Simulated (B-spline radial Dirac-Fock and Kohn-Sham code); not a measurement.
## Pu⁷⁺: L3-M23M23 lines in intermediate coupling

System: the Pu⁷⁺ ion, configuration [Xe] 4f14 5d10 5f3 6s2 6p4.

Method: relaxed Dirac-Fock hole states (ΔSCF) with Breit and QED corrections and a finite nucleus. Computed with a radial finite-basis atomic code. The two-hole levels come from diagonalising the Coulomb interaction among the jj configurations; intensities are independent-particle Coulomb rates. Kinetic energies are from the vacuum level. Correlation energy is missing from these numbers. Open outer shells are spectators and are not coupled to the holes.

```
kinetic energy (eV)  J  leading jj holes (weight)  leading LS term (weight)  intensity (%)
             6719.9  0                M2M2 (1.00)                ³P0 (0.66)            0.0
             7717.3  2                M2M3 (1.00)                ¹D2 (0.68)           33.1
             7729.9  1                M2M3 (1.00)                ³P1 (1.00)           14.5
             8688.7  0                M3M3 (1.00)                ¹S0 (0.66)           12.4
             8714.0  2                M3M3 (1.00)                ³P2 (0.68)           40.0
```

The strongest line, by its leading LS label ³P2, lies at 8714.0 eV. The mean weight of the leading component is 1.00 in jj and 0.73 in LS coupling, so jj labels describe these levels better.
